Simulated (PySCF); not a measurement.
C₃H₉FMgSi (SMILES C[Si](C)(C)[Mg][F]), singlet, at a GFN2-xTB geometry (such geometries of metal compounds can be far from the true shape); M062X/6-31G, COSMO(dichloromethane) in PySCF.

Input for PySCF:
```python
from pyscf import gto, scf, dft, solvent

mol = gto.Mole()
mol.atom = '''
    Mg    0.671543    1.311512    0.792926
    F     1.357417    2.651014    1.602775
    Si   -0.308912   -0.603301   -0.364749
    C    -2.209183   -0.607970   -0.135508
    C     0.402817   -2.233753    0.341414
    C     0.087766   -0.514673   -2.235148
    H    -2.671001   -1.452419   -0.642454
    H    -2.476935   -0.669471    0.917026
    H    -2.654611    0.300025   -0.536057
    H     0.187560   -2.327928    1.403533
    H     1.482952   -2.275312    0.219416
    H    -0.018498   -3.103412   -0.158137
    H     1.161569   -0.521683   -2.408929
    H    -0.311500    0.395197   -2.677895
    H    -0.338435   -1.357675   -2.774653
'''
mol.basis = '6-31g'
mol.charge = 0
mol.spin = 0
mol.verbose = 4
mol.build()

mf = dft.RKS(mol)
mf.xc = 'm062x'
mf = mf.PCM()
mf.with_solvent.method = 'COSMO'
mf.with_solvent.eps = 8.93
mf.kernel()
mf.analyze()
```

The log (banner, timings and long lists left out):

```
PySCF version 2.14.0

[INPUT] verbose = 4
[INPUT] num. atoms = 15
[INPUT] num. electrons = 62
[INPUT] charge = 0
[INPUT] spin (= nelec alpha-beta = 2S) = 0
[INPUT] symmetry False subgroup None
[INPUT] Mole.unit = angstrom
[INPUT] Symbol           X                Y                Z      unit          X                Y                Z       unit  Magmom
[...]
nuclear repulsion = 320.052577824183
number of shells = 52
number of NR pGTOs = 216
number of NR cGTOs = 80
basis = 6-31g
ecp = {}

******** <class 'pyscf.solvent._attach_solvent.PCMRKS'> ********
method = PCMRKS
initial guess = minao
damping factor = 0
level_shift factor = 0
DIIS = <class 'pyscf.scf.diis.CDIIS'>
diis_start_cycle = 1
diis_space = 8
diis_damp = 0
SCF conv_tol = 1e-09
SCF conv_tol_grad = None
SCF max_cycles = 50
direct_scf = True
direct_scf_tol = 1e-13
XC library pyscf.dft.libxc version 7.1.2
    S. Lehtola, C. Steigemann, M. J. T. Oliveira, and M. A. L. Marques,  SoftwareX 7, 1–5 (2018)
XC functionals = m062x
    Y. Zhao and D. G. Truhlar,  Theor. Chem. Acc. 120, 215 (2008)
    Y. Zhao and D. G. Truhlar,  Theor. Chem. Acc. 120, 215 (2008)
radial grids:
    Treutler-Ahlrichs [JCP 102, 346 (1995); DOI:10.1063/1.469408] (M4) radial grids

becke partition: Becke, JCP 88, 2547 (1988); DOI:10.1063/1.454033
pruning grids: <function nwchem_prune>
grids dens level: 3
symmetrized grids: False
atomic radii adjust function: <function treutler_atomic_radii_adjust>
small_rho_cutoff = 0
******** <class 'pyscf.solvent.pcm.PCM'> (In testing) ********

WARN: PCM is an experimental feature. It is still in testing.
Features and APIs may be changed in the future.

lebedev_order = 29 (302 grids per sphere)
eps = 8.93
frozen = False
Set gradient conv threshold to 3.16228e-05
Initial guess from minao.
tot grids = 182648
PCM E_diel = -0.00113937489124188
Solvent Energy = -0.00113937489124188
init E= -709.20342371765
[...]
PCM E_diel = -0.0250105459696298
Solvent Energy = -0.0250105459696298
cycle= 1 E= -708.886685652004  delta_E= 0.317  |g|= 0.754  |ddm|=  3.1
[...]
PCM E_diel = -0.00916358367287777
Solvent Energy = -0.00916358367287777
cycle= 2 E= -708.852871882809  delta_E= 0.0338  |g|= 0.934  |ddm|= 1.32
[...]
PCM E_diel = -0.0182695215661942
Solvent Energy = -0.0182695215661942
cycle= 3 E= -709.003116632256  delta_E= -0.15  |g|= 0.0641  |ddm|= 0.724
[...]
PCM E_diel = -0.0183257933326614
Solvent Energy = -0.0183257933326614
cycle= 4 E= -709.003977496471  delta_E= -0.000861  |g|= 0.0286  |ddm|= 0.0844
[...]
PCM E_diel = -0.0183833649405391
Solvent Energy = -0.0183833649405391
cycle= 5 E= -709.00422326634  delta_E= -0.000246  |g|= 0.00207  |ddm|= 0.0342
[...]
PCM E_diel = -0.0184468292768581
Solvent Energy = -0.0184468292768581
cycle= 6 E= -709.004229491739  delta_E= -6.23e-06  |g|= 0.00103  |ddm|= 0.012
[...]
PCM E_diel = -0.0184654997516952
Solvent Energy = -0.0184654997516952
cycle= 7 E= -709.004230127432  delta_E= -6.36e-07  |g|= 0.000164  |ddm|= 0.00341
[...]
PCM E_diel = -0.0184718732673525
Solvent Energy = -0.0184718732673525
cycle= 8 E= -709.004230164192  delta_E= -3.68e-08  |g|= 2.08e-05  |ddm|= 0.00112
[...]
PCM E_diel = -0.0184721411752845
Solvent Energy = -0.0184721411752845
cycle= 9 E= -709.004230164607  delta_E= -4.15e-10  |g|= 3.34e-06  |ddm|= 0.000116
[...]
PCM E_diel = -0.0184721594347692
Solvent Energy = -0.0184721594347692
Extra cycle  E= -709.004230164615  delta_E= -7.73e-12  |g|= 1.77e-06  |ddm|= 1.1e-05
converged SCF energy = -709.004230164615
**** SCF Summaries ****
Total Energy =                        -709.004230164614683
Nuclear Repulsion Energy =             320.052577824182947
One-electron Energy =                -1617.895974370027943
Two-electron Energy =                  588.857638540665221
Two-electron Coulomb Energy =          656.439342657737029
DFT Exchange-Correlation Energy =      -67.581704117071752
HOMO-LUMO gap [eV] =                     7.432508899864944
**** MO energy ****
[...]
 ** Mulliken pop on meta-lowdin orthogonal AOs  **
 ** Mulliken pop  **
 ** Mulliken atomic charges  **
charge of    0Mg =      1.22998
charge of    1F =     -0.82726
charge of    2Si =      0.23307
charge of    3C =     -0.54933
charge of    4C =     -0.54934
charge of    5C =     -0.54935
charge of    6H =      0.10817
charge of    7H =      0.11460
charge of    8H =      0.11461
charge of    9H =      0.11463
charge of   10H =      0.11463
charge of   11H =      0.10815
charge of   12H =      0.11464
charge of   13H =      0.11463
charge of   14H =      0.10818
Dipole moment(X, Y, Z, Debye): -1.07462, -2.10153, -1.27192
```
